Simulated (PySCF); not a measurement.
Someone meant to run CCSD/6-31G run with PySCF on C₂H₅O₂, charge +1, singlet, at a GFN2-xTB geometry.

PySCF was given this input:
```python
from pyscf import gto, scf, cc

mol = gto.Mole()
mol.atom = '''
C 
O  1 1.281005
O  1 1.244001 2 123.464127
H  1 1.096033 3 114.657345 2 -180.000000
C  3 1.431792 1 124.128629 4 -180.000000
H  5 1.091862 3 106.980949 1 -122.118007
H  5 1.088777 6 110.957056 3 -123.106801
H  5 1.091862 7 110.957055 6 120.317970
H  2 0.974594 1 118.088517 4 0.000000
'''
mol.basis = '6-331g'
mol.charge = 1
mol.verbose = 4
mol.build()

mf = scf.RHF(mol)
mf.kernel()

mycc = cc.CCSD(mf)
mycc.kernel()
print('E(CCSD) = %.10f' % mycc.e_tot)
mf.analyze()
```

The log (banner, timings and long lists left out):

```
Traceback (most recent call last):
  File "site-packages/pyscf/gto/basis/__init__.py", line 695, in load
  File "site-packages/basis_set_exchange/api.py", line 213, in get_basis
  File "site-packages/basis_set_exchange/api.py", line 84, in _get_basis_metadata
KeyError: 'Basis set 6-331g does not exist'

During handling of the above exception, another exception occurred:

Traceback (most recent call last):
  File "input.py", line 18, in <module>
  File "site-packages/pyscf/gto/mole.py", line 2563, in build
  File "site-packages/pyscf/gto/mole.py", line 458, in format_basis
  File "site-packages/pyscf/gto/mole.py", line 493, in converter
  File "site-packages/pyscf/gto/mole.py", line 486, in load
  File "site-packages/pyscf/gto/basis/__init__.py", line 698, in load
pyscf.lib.exceptions.BasisNotFoundError: 6-331g
```

Question: Find the mistake and give the fix.

Answer: The basis name is misspelt as 6-331g. The program stops before any SCF cycle: `pyscf.lib.exceptions.BasisNotFoundError: 6-331g`. Mend: type 6-31G.
```diff
 '''
-mol.basis = '6-331g'
+mol.basis = '6-31g'
 mol.charge = 1
```
The mended run converges to -228.42144 Eh.
